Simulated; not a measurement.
Reactions of CH₅FGaNO, SMILES `C[O][Ga]([NH2])[F]`.

Program: an electronic-structure code. Geometries: PBE0-D4/def2-TZVP. ΔE: electronic, gas phase. CCSD(T)/CBS adds triple-zeta CCSD(T) − MP2 to the extrapolated MP2 energy (def2 sets, frozen cores). This one scheme is used for every species. Double bonds are as drawn, so ΔE can hold a change between cis and trans. Functionals use def2-TZVPP. def2 core potentials past Kr. For Ga, Ge, In, Nb, Sn outer-core shells are correlated without core-valence functions, which leaves a few kJ/mol of doubt a bond. Scalar relativity is left out up to krypton. One conformer a species, not always the lowest.

| reaction | CCSD/CBS(def2) (kJ/mol) | PBE0-D4 (kJ/mol) | HF/CBS(def2) (kJ/mol) |
| --- | --- | --- | --- |
| `C[O][Ga]([NH2])[F]` + `C[O][In]([CH3])[NH2]` → `C[O][Ga]([CH3])[F]` + `C[O][In]([NH2])[NH2]` | 25 | 24 | 31 |
| `C[O][Ga]([NH2])[F]` + `[F][Ge][Cl]` → `[NH2][Ga]([F])[F]` + `C[O][Ge][Cl]` | -11 | -13 | -11 |
| `C[O][Ga]([NH2])[F]` + `[NH2][Ga]([NH2])[SH]` → `[NH2][Ga]([F])[SH]` + `C[O][Ga]([NH2])[NH2]` | 0 | -1 | 1 |
| `C[O][Ga]([NH2])[F]` + `[NH2][GeH3]` → `[NH2][Ga]([F])[GeH3]` + `CON` | 218 | 194 | 236 |
| `C[O][Ga]([NH2])[F]` + `CC(F)(F)Cl` → `[NH2][Ga]([F])[Cl]` + `COC(C)(F)F` | -104 | -106 | -125 |
| `C[O][Ga]([NH2])[F]` + `O[SiH2][SiH2]O[SiH3]` → `[NH2][Ga]([F])[O][SiH3]` + `CO[SiH2][SiH2]O` | -4 | -2 | -11 |
| `C[O][Ga]([NH2])[F]` + `C[NH][GeH]([F])[Cl]` → `C[O][Ga]([NH2])[Cl]` + `C[NH][GeH]([F])[F]` | -34 | -30 | -37 |
| `C[O][Ga]([NH2])[F]` + `[SH][SnH3]` → `C[O][Ga]([F])[SH]` + `[NH2][SnH3]` | 23 | 19 | 25 |
| `C[O][Ga]([NH2])[F]` + `C#C/C=C/C` → `C[O][Ga]([CH3])[NH2]` + `C#C/C=C/F` | 135 | 127 | 151 |
| `C[O][Ga]([NH2])[F]` + `[CH3][Nb](=[NH])([NH2])[F]` → `C[O][Ga]([NH2])[NH2]` + `[CH3][Nb](=[NH])([F])[F]` | -25 | -25 | -22 |

Q: Give the CCSD(T)/CBS values in the same order. (Best estimate.)

A: The calculation gave: 23, -12, 0, 216, -101, -3, -33, 21, 133, -24 kJ/mol.

Largest T1 diagnostic: 0.020, for `[CH3][Nb](=[NH])([NH2])[F]`.

Wall times of runs on species here (3 to 13 atoms): PBE0-D4/def2-TZVPP single point (30 runs), 1 to 12 s each on 2 to 4 threads, plus one NVIDIA H100 GPU for 3 of the runs; PBE0-D4/def2-TZVP vibrational analysis (25 runs), 25 s to 8.5 min each on 2 to 4 threads, plus one NVIDIA H100 GPU for 5 of the runs. They ran on various AMD EPYC, Arm Neoverse and Intel Xeon processors (where recorded). Some hosts and some GPUs were shared with other jobs. The program was a development build.
